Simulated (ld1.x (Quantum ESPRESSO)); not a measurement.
## Which change was made? (Po, TM)

* Element: Po (Z = 84)
* Generator: ld1.x (Quantum ESPRESSO) 7.5
* Type: norm-conserving Troullier–Martins (Kleinman–Bylander form)
* Functional: PBE
* Relativity: fully relativistic
* Frozen core: [Xe] 4f14 5d10
* Valence charge: 6
* Reference configuration: 6s2 6p4
* Partial waves: 6s (bound): rc 1.55 bohr; 6p (bound): rc 1.65 bohr; 6d channel at 0.4 Ry: rc 1.75 bohr
* Local potential: all-electron potential smoothed inside 1.55 bohr (lloc = -2)
* Core correction: none

Open shells are filled in proportion to 2j + 1 (rel_dist='average').

Cutoffs, loose and tight: the cutoffs (Ry, on a coarse ladder) from which the occupation-weighted sum of valence levels, in a spherical-Bessel basis at the reference potential, stays within 10 and 1 mRy of its value at 400 Ry. They do not see the model core or the augmentation charge, which bear on the density cutoff. Test errors are all-electron minus pseudo excitation energies from the reference, over the configurations 6s2 6p3; 6s2 6p2; 6s2 6p1; 6s2 6p3.5; 6s2 6p0; 6s1 6p4; 6s1 6p5; variants that change the core or the reference have their own tests. The largest error is taken over the tests solved by every variant that gives reliable tests at all, those not shown here included: 6s1 6p4; 6s1 6p5; 6s2 6p1; 6s2 6p2; 6s2 6p3; 6s2 6p3.5.

The base gives: outcome: generated; cutoff, loose: 100 Ry; cutoff, tight: 160 Ry; bound ghosts: d3/2, d5/2, s; largest test error (meV): +494.

Task: After one change the result is: outcome: generated; cutoff, loose: 35 Ry; cutoff, tight: 90 Ry; bound ghosts: d3/2, d5/2; largest test error (meV): +49. Which change was it?
A. all radii scaled by about 1.10 (s 1.70, p 1.82, d 1.92 bohr); local potential all-electron potential smoothed inside 1.70 bohr (lloc = -2)
B. wave 6d channel at 0.4 Ry: rc 1.75 bohr becomes 6d channel at 0.4 Ry: rc 2.64 bohr
C. local potential the p channel

Result: A. The others give: local potential the p channel → outcome: generated, misses its reference levels by 2.06 eV; cutoff, loose: 80 Ry; cutoff, tight: 160 Ry; bound ghosts: s, d3/2, d5/2; largest test error (meV): +2305 | wave 6d channel at 0.4 Ry: rc 1.75 bohr becomes 6d channel at 0.4 Ry: rc 2.64 bohr → outcome: generated; cutoff, loose: 100 Ry; cutoff, tight: 160 Ry; bound ghosts: s; largest test error (meV): +494.

Cost: 4 timed runs behind this took 3.8 to 5.6 s of wall time each, on one thread (processor not recorded).
